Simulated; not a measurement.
Reactions of `N=C(O)[NH][AlH2]`.

Program: an electronic-structure code. Geometries: PBE0-D4/def2-TZVP. ΔE: electronic, gas phase. CBS: MP2 limit from def2 TZ/QZ plus the TZ coupled-cluster correction, frozen cores. This one scheme is used for every species. Elements past krypton have def2 core potentials. For Br, In, Se outer-core shells are correlated without core-valence functions, which leaves a few kJ/mol of doubt a bond. Scalar relativity is left out up to krypton. One conformer a species, not always the lowest.

Order these by ΔE at CCSD(T)/CBS, lowest first. (Estimate.)
A. `N=C(O)[NH][AlH2]` + `C#C[SiH3]` → `C#C[SiH2][AlH2]` + `N=C(N)O`
B. `N=C(O)[NH][AlH2]` + `N=C[SeH]` → `[AlH2]/[N]=C\[SeH]` + `N=C(N)O`
C. `N=C(O)[NH][AlH2]` + `FBF` → `F[B](F)[AlH2]` + `N=C(N)O`
D. `N=C(O)[NH][AlH2]` + `CBCC` → `CB[CH2][AlH2]` + `CNC(=N)O`
E. `N=C(O)[NH][AlH2]` + HBr → `[AlH2][Br]` + `N=C(N)O`
F. `N=C(O)[NH][AlH2]` + `[OH][InH2]` → `N=C(O)[O][InH2]` + `[NH2][AlH2]`
G. `N=C(O)[NH][AlH2]` + `N=CO` → `N=C[O][AlH2]` + `N=C(N)O`
H. `N=C(O)[NH][AlH2]` + `C[NH][AlH2]` → `C[N]([AlH2])[AlH2]` + `N=C(N)O`

E (-13.9 kcal/mol), G (-2.5 kcal/mol), F (+0.3 kcal/mol), B (+3.2 kcal/mol), H (+6.1 kcal/mol), D (+22.8 kcal/mol), A (+26.4 kcal/mol), C (+34.8 kcal/mol).

Largest T1 diagnostic: 0.017, for `[OH][InH2]`.

Wall-clock times of runs on species here: PBE0-D4/def2-TZVP vibrational analysis (18 runs), 3.5 s to 4.1 min each. They ran on 2 threads of various AMD EPYC and Arm Neoverse processors (where recorded), plus one NVIDIA H100 GPU for one of the runs. Some shared hosts and GPUs; development build.
